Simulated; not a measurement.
All-electron atom: U7+ in [Hg] 6p5 (the NIST ground configuration).

All-electron calculation, Dirac Kohn-Sham, relativistic LDA (MacDonald-Vosko exchange, VWN5 correlation), spin-unpolarised, spherical densities, finite nucleus; open shells fill j = l - 1/2 first; Fermi nuclear charge, rms radius 5.8571 fm. Program: a radial shooting solver on a logarithmic mesh with Libxc functionals.

Energy parts (eV):
total: -761196.93
kinetic: 926351.24
electron-nucleus: -1953351.25
Hartree: 276487.11
exchange-correlation: -10684.03

Orbitals (lengths in bohr, moments of r in powers of bohr):
orbital,occ.,eigenvalue (eV),<r>,<r^2>
1s1/2,2,-114831.2,0.01373,0.0002648
2s1/2,2,-21544.17,0.05683,0.003897
2p1/2,2,-20808.20,0.04600,0.002683
2p3/2,4,-17041.96,0.05617,0.003845
3s1/2,2,-5512.678,0.1478,0.02517
3p1/2,2,-5172.108,0.1388,0.02258
3p3/2,4,-4303.235,0.1571,0.02868
3d3/2,4,-3754.580,0.1353,0.02149
3d5/2,6,-3577.045,0.1407,0.02311
4s1/2,2,-1472.688,0.3212,0.1166
4p1/2,2,-1318.046,0.3193,0.1162
4p3/2,4,-1090.950,0.3557,0.1437
4d3/2,4,-841.7189,0.3521,0.1429
4d5/2,6,-799.6621,0.3630,0.1517
4f5/2,6,-470.6547,0.3518,0.1450
4f7/2,8,-459.6348,0.3572,0.1493
5s1/2,2,-398.0386,0.6674,0.4980
5p1/2,2,-337.4123,0.6930,0.5392
5p3/2,4,-282.6774,0.7697,0.6644
5d3/2,4,-192.6222,0.8541,0.8261
5d5/2,6,-184.2447,0.8798,0.8763
6s1/2,2,-128.2804,1.384,2.125
6p1/2,2,-108.4167,1.494,2.481
6p3/2,3,-96.3313,1.645,3.005

The highest occupied level is 6p3/2 at -96.331 eV. The electron density at the nucleus is 6.027e+06 e/bohr^3. The density falls to 0.001 e/bohr^3 at r = 3.08 bohr. For comparison, the ionisation energy in NIST's Atomic Spectra Database is 101 eV (theoretical). In exact Kohn-Sham theory the highest level is minus the ionisation energy, but local and semilocal functionals leave it too shallow, through self-interaction and a potential that decays too fast; potentials with the right tail come closer. Summed over all electrons, <r^2> = 36.57 bohr^2, which gives a Langevin (diamagnetic) susceptibility term of -29 x 10^-6 cm^3/mol.

Beside tabulated values, note that spin-unpolarised runs miss the spin-polarisation part of the exchange energy of open shells.

Cost: the run behind this needed 0.18 s (wall time) on one thread (processor not recorded).
